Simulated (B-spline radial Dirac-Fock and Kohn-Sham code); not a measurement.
## The Ge-like isoelectronic sequence (32 electrons), Z = 82 to 95

The computed values come from a radial B-spline solver: Dirac-Fock energy differences between relaxed states, corrected for Breit and QED terms. Binding energies in eV, tabulated ground configurations ([Ar] 3d10 4s2 4p2 throughout). Correlation energy is missing from these numbers.

```csv
ion,1s,2p1/2,3p3/2,3d3/2,outermost level,NIST ionisation energy
Pb⁵⁰⁺,90752.7,17919.0,5631.5,5177.9,2856.7 (4p),2965 ± 4
Bi⁵¹⁺,93364.3,18519.0,5823.7,5362.4,2962.5 (4p),3078 ± 4
Po⁵²⁺,96026.2,19132.7,6019.2,5550.2,3070.3 (4p),3194 ± 4
At⁵³⁺,?,?,?,?,?,?
Rn⁵⁴⁺,101504.9,20402.8,6420.3,5935.7,3292.4 (4p),3433 ± 5
Fr⁵⁵⁺,104325.9,21059.8,6626.0,6133.5,3406.6 (4p),3556 ± 5
Ra⁵⁶⁺,107201.3,21731.9,6835.0,6334.6,3523.0 (4p),3682 ± 5
Ac⁵⁷⁺,110135.6,22419.6,7047.4,6539.1,3641.5 (4p),3811 ± 6
Th⁵⁸⁺,113121.0,23123.1,7263.2,6747.0,3762.2 (4p),3943 ± 6
Pa⁵⁹⁺,116173.1,23843.0,7482.4,6958.2,3885.0 (4p),4077 ± 7
U⁶⁰⁺,119274.4,24579.6,7705.1,7172.8,4010.1 (4p),4214 ± 10
Np⁶¹⁺,122450.0,25333.6,7931.2,7390.9,4137.5 (4p),4353 ± 12
Pu⁶²⁺,125674.4,26105.2,8160.8,7612.3,4267.1 (4p),4496 ± 15
Am⁶³⁺,128970.6,26895.2,8393.8,7837.2,4399.0 (4p),4642 ± 19
```

Q: Fill in the row of At⁵³⁺.

A: 1s 98741.4, 2p1/2 19760.5, 3p3/2 6218.1, 3d3/2 5741.3, outermost 3180.3 (4p), NIST 3312 ± 5 eV.

NIST's values are for the lowest levels; a dash marks a value that is missing or belongs to another shell. Their kind here: theoretical. Where a p, d or f shell is open in either ion the computed value averages over both j values and all terms, while the table refers to the lowest levels; that difference holds spin-orbit splitting (largest in heavy or highly charged ions), term energies where several electrons share open shells, and correlation, and it can reach 10 % or more.
